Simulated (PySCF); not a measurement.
# A survey of ¹⁹F NMR shifts

- GIAO PBE0/pcSseg-1 shieldings
- coordinates at the GFN2-xTB level
- run in PySCF 2.14
- no relativistic terms, isolated molecule, rapidly exchanging positions averaged, a single conformation

Shieldings were converted by a linear fit to measured shifts: ¹⁹F (scatter 6.0 ppm rms, 7.0 ppm with the 5 outliers that the fit left out vs CFCl3, solution or neat liquid, with a term for F on sp3 carbon). Occasional misses reach two or three times the rms, and more in compound classes unlike the fitted ones.

Task: Give the ¹⁹F shifts of `F[C@@H]1C[SiH2][C@H](F)C1`, `F[C@@H]1CC[C@@H](F)[SiH2]1`, `C[C@@H](F)[C@H](CF)[SiH2]O[SiH3]`.

Result: 
```csv
compound,environment,δ (ppm)
[F:1][C@@H:2]1[CH2:3][SiH2:4][C@H:5]([F:6])[CH2:7]1,F1: fluorine on an sp3 carbon,-171.6
[F:1][C@@H:2]1[CH2:3][SiH2:4][C@H:5]([F:6])[CH2:7]1,F6: fluorine on an sp3 carbon,-220.6
F[C@@H]1CC[C@@H](F)[SiH2]1,fluorine on an sp3 carbon (×2),-215.5
[CH3:1][C@@H:2]([F:3])[C@H:4]([CH2:5][F:6])[SiH2:7][O:8][SiH3:9],F3: fluorine on an sp3 carbon,-175.6
[CH3:1][C@@H:2]([F:3])[C@H:4]([CH2:5][F:6])[SiH2:7][O:8][SiH3:9],F6: fluorine on an sp3 carbon,-220.0
```

Task: Order these by ¹⁹F shift, lowest first.
A. C=C([SiH3])CC(F)F
B. Oc1ccc(C(F)F)cc1
C. F[C@@H]1CC[C@@H](F)[SiH2]1
D. COC(F)(F)[SiH2]C[SiH2]C
E. N#Cc1cc(F)pcn1

Result: C (-215.5 ppm, fluorine on an sp3 carbon), A (-110.9 ppm, fluorine of a CF2 group), B (-97.8 ppm, fluorine of a CF2 group), D (-80.3 ppm, fluorine of a CF2 group), E (-56.7 ppm, aryl fluorine).

Time and hardware: 8 timed runs behind this (PBE0/pcSseg-1 NMR shielding; inputs of 11 to 21 atoms) took 21 to 89 s of wall time each (median 50 s), on one thread of various Arm Neoverse and Intel Xeon processors (where recorded). Some hosts were shared with other jobs, which can slow a run.
